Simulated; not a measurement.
Computed with an electronic-structure code on PBE0-D4/def2-TZVP structures; ΔE is electronic, products minus reactants. CBS: MP2 limit from def2 TZ/QZ plus the TZ coupled-cluster correction, frozen cores. This one scheme is used for every species. DFT in def2-TZVPP. B3LYP here is the variant with VWN-RPA as its local correlation; programs differ in this. HSE06 is defined as in plane-wave codes.

Consider the hydrogenolysis of a C–F bond: `C#CC(F)[SiH3]` + H₂ → `C#CC[SiH3]` + H–F.

```csv
level,ΔE (kcal/mol),difference from CCSD(T)/CBS
LDA (SPW92),-29.7,3.5
PBE-D4,-29.1,4.1
revPBE-D4,-28.7,4.5
BLYP-D4,-27.1,6.1
r2SCAN-D4,-29.5,3.7
B97M-V,-30.4,2.8
PBE0-D4,-31.9,1.3
B3LYP-D4,-29.5,3.7
r2SCAN0-D4,-32.0,1.2
HSE06-D4,-31.9,1.3
BHLYP-D4,-31.6,1.6
CAM-B3LYP-D4,-29.9,3.3
ωB97X-V,-29.9,3.3
ωB97M-V,-30.5,2.7
B2PLYP,-31.2,2.0
PBE-QIDH,-33.9,-0.7
PBE,-29.4,3.8
revPBE,-29.5,3.7
BLYP,-27.7,5.5
r2SCAN,-29.6,3.6
PBE0,-32.1,1.1
B3LYP,-29.9,3.3
r2SCANh,-30.6,2.6
r2SCAN0,-32.1,1.1
HSE06,-32.1,1.1
BHLYP,-31.9,1.3
CAM-B3LYP,-30.1,3.1
LC-ωPBE,-32.3,0.9
RPA@PBE/def2-TZVPP,-30.1,3.1
HF/def2-SVP,-31.9,1.3
CCSD/def2-SVP,-30.7,2.5
HF/def2-TZVPP,-33.1,0.1
MP2/def2-TZVPP,-34.3,-1.1
SCS-MP2/def2-TZVPP,-32.8,0.4
CCSD/def2-TZVPP,-33.2,0.0
CCSD(T)/def2-TZVPP,-32.4,0.8
HF/def2-QZVPP,-33.2,0.0
SCS-MP2/def2-QZVPP,-33.3,-0.1
HF/CBS(def2),-33.2,0.0
CCSD/CBS(def2),-34.0,-0.8
CCSD(T)/CBS,-33.2,0
```

Largest T1 diagnostic among the species: 0.013.

From BLYP to BHLYP (50 % exact exchange), in def2-TZVPP and without D4, ΔE moves by −4.2 kcal/mol. Leaving LDA and LC-ωPBE aside and taking each functional with its dispersion term where it has one, the values spread over 6.9 kcal/mol, from PBE-QIDH to BLYP-D4. At CCSD(T), def2-SVP lies +3.4 kcal/mol from the extrapolated value and def2-TZVPP +0.8 kcal/mol.

CCSD(T)/CBS has its own doubt, a few kJ/mol and more with outer-core shells, so smaller differences from it don't rank the levels.

Wall times of runs on species here (2 to 10 atoms): CCSD(T)/def2-QZVPP single point (2 runs), 0.15 to 0.75 s each on 2 threads; CCSD(T)/def2-SVP single point (4 runs), 0.1 to 3.4 s each on 2 to 4 threads; wB97X-V/def2-TZVPP single point (4 runs), 0.15 to 6.5 s each on 2 to 4 threads; PBE0-D4/def2-TZVP vibrational analysis (4 runs), 0.15 s to 1.9 min each on 2 to 4 threads. They ran on AMD EPYC 9R14 or Arm Neoverse V1 (where recorded). Some hosts were shared with other jobs. The program was a development build.
